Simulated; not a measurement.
Values are calculated unless marked as measured or tabulated.
Question: The mean radii <r> (bohr) of the occupied orbitals of an atom or ion are listed with their occupations. Level of theory: Dirac Kohn-Sham, relativistic LDA (MacDonald-Vosko exchange, VWN5 correlation), spin-unpolarised, spherical densities, finite nucleus; Fermi nuclear charge, rms radius of each element as measured or else 0.836 A^(1/3) + 0.57 fm (a radial shooting solver on a logarithmic mesh with Libxc functionals).

orbital  occ.      <r>
1s1/2       2  0.01288
2s1/2       2  0.05304
2p1/2       2  0.04266
2p3/2       4  0.05330
3s1/2       2   0.1358
3p1/2       2   0.1269
3p3/2       4   0.1446
3d3/2       4   0.1239
3d5/2       6   0.1290
4s1/2       1   0.2666

Name the element and its charge. Open shells, if any, fill j = l - 1/2 first.

Answer: Z = 96, curium, charge +67: Cm67+ in [Ar] 3d10 4s1. The 1s radius gives Z: for a bare nucleus <r> = (2 gamma + 1)/(2Z) with gamma = sqrt(1 - (Z/c)^2), 0.01264 bohr for Z = 96, and screening makes it slightly larger (0.01288 here). The occupations add up to 29, and the charge is Z minus that.

Cost: the calculation behind this took 0.07 s (wall time) on one thread (processor not recorded).
